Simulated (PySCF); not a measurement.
Job file and geometry (Å, from GFN2-xTB) of an NMR shielding run on `InChI=1S/C8H15P/c1-2-7-9-8-5-3-4-6-8/h5,9H,2-4,6-7H2,1H3`, GIAO PBE0/pcSseg-1 NMR shielding, non-relativistic, gas phase in PySCF; density fitting, a coarse starting grid and PySCF grid level 2 are the driver's defaults:

```
$ OMP_NUM_THREADS=1 python probes_run.py task.json out

{"job": {"kind": "nmr", "xc": "PBE0", "basis": "pcSseg-1"}, "charge": 0, "multiplicity": 1}
C     -3.856168     0.917910     0.309175
C     -2.977439    -0.095276    -0.414175
C     -1.495682     0.202296    -0.211976
P     -0.435237    -1.005684    -1.163657
C      1.162264    -0.620819    -0.393463
C      1.907923    -1.422893     0.360052
C      3.227549    -0.805756     0.711529
C      3.047316     0.667036     0.308999
C      1.885189     0.667284    -0.695367
H     -4.908226     0.691823     0.151925
H     -3.656978     0.901689     1.378901
H     -3.662030     1.922757    -0.060432
H     -3.203926    -0.080181    -1.483096
H     -3.198730    -1.100564    -0.046439
H     -1.268674     1.204643    -0.587564
H     -1.233724     0.166960     0.849203
H     -0.703207    -2.103556    -0.335500
H      1.645451    -2.419017     0.674121
H      4.022448    -1.283447     0.130470
H      3.475186    -0.922272     1.767677
H      3.955258     1.094642    -0.112293
H      2.770762     1.254200     1.186028
H      1.244083     1.543134    -0.588660
H      2.244858     0.644855    -1.727903
```

Q: What does the program print?

A: 
```
coarse grid: 19616 points
cycle   1  E = -654.5279298864  dE =  9.825e-01  |g| = 4.704e-01  |ddm| = 4.353e+00
cycle   2  E = -654.5103071788  dE =  1.762e-02  |g| = 5.485e-01  |ddm| = 9.653e-01
cycle   3  E = -654.5889863983  dE = -7.868e-02  |g| = 4.781e-02  |ddm| = 5.709e-01
cycle   4  E = -654.5894629024  dE = -4.765e-04  |g| = 2.165e-02  |ddm| = 9.228e-02
cycle   5  E = -654.5895607025  dE = -9.780e-05  |g| = 9.084e-03  |ddm| = 3.100e-02
cycle   6  E = -654.5895791064  dE = -1.840e-05  |g| = 3.221e-03  |ddm| = 1.130e-02
cycle   7  E = -654.5895816655  dE = -2.559e-06  |g| = 5.226e-04  |ddm| = 3.664e-03
final grid: 182176 points
cycle   8  E = -654.6463423387  dE = -4.961e-05  |g| = 1.028e-02  |ddm| = 4.078e-02
cycle   9  E = -654.6463271212  dE =  1.522e-05  |g| = 1.292e-02  |ddm| = 2.141e-02
cycle  10  E = -654.6463701064  dE = -4.299e-05  |g| = 6.549e-04  |ddm| = 1.261e-02
cycle  11  E = -654.6463701837  dE = -7.727e-08  |g| = 3.492e-04  |ddm| = 1.100e-03
cycle  12  E = -654.6463702119  dE = -2.824e-08  |g| = 1.042e-04  |ddm| = 3.984e-04
cycle  13  E = -654.6463702145  dE = -2.594e-09  |g| = 3.024e-05  |ddm| = 1.390e-04
cycle  14  E = -654.6463702147  dE = -2.292e-10  |g| = 4.940e-06  |ddm| = 2.954e-05
converged SCF energy = -654.6463702147

GIAO shielding tensors (ppm)
atom      isotropic    diamagn.    paramagn.     s11        s22        s33       span
  0 C      167.691     243.922     -76.230    154.628    160.676    187.770     33.142
  1 C      161.161     247.098     -85.937    151.701    157.943    173.838     22.138
  2 C      154.696     256.749    -102.053    131.313    157.110    175.665     44.353
  3 P      402.430     968.822    -566.392    340.221    406.086    460.983    120.762
  4 C       36.152     264.726    -228.574    -73.075     41.263    140.268    213.344
  5 C       45.970     253.669    -207.699    -53.436     66.415    124.930    178.366
  6 C      148.737     252.500    -103.764    123.900    152.603    169.707     45.807
  7 C      159.553     248.589     -89.035    131.855    172.399    174.406     42.551
  8 C      147.706     246.371     -98.665    121.823    150.383    170.911     49.088
  9 H       30.335      25.288       5.047     25.522     27.384     38.098     12.576
 10 H       30.665      28.862       1.804     26.467     29.151     36.377      9.910
 11 H       30.707      28.377       2.330     26.559     29.125     36.437      9.878
 12 H       30.157      30.467      -0.310     24.964     30.334     35.173     10.209
 13 H       30.394      31.174      -0.781     24.860     31.003     35.318     10.459
 14 H       30.119      35.821      -5.702     24.899     31.743     33.715      8.816
 15 H       29.926      36.528      -6.602     24.942     31.727     33.108      8.166
 16 H       27.721      33.242      -5.520     22.998     28.443     31.723      8.725
 17 H       25.622      34.567      -8.945     23.639     24.632     28.596      4.957
 18 H       29.174      29.016       0.158     24.871     26.929     35.722     10.851
 19 H       29.225      29.821      -0.596     25.000     26.992     35.682     10.682
 20 H       29.689      28.975       0.714     25.070     27.538     36.459     11.389
 21 H       29.867      31.168      -1.301     24.778     28.464     36.358     11.580
 22 H       29.295      32.817      -3.522     24.099     29.895     33.892      9.792
 23 H       29.234      30.638      -1.404     24.452     28.434     34.815     10.363
```

Size and cost of the density-fitted run: 235 basis functions, 51 s wall time on 1 thread of an Arm Neoverse V2, shared host.
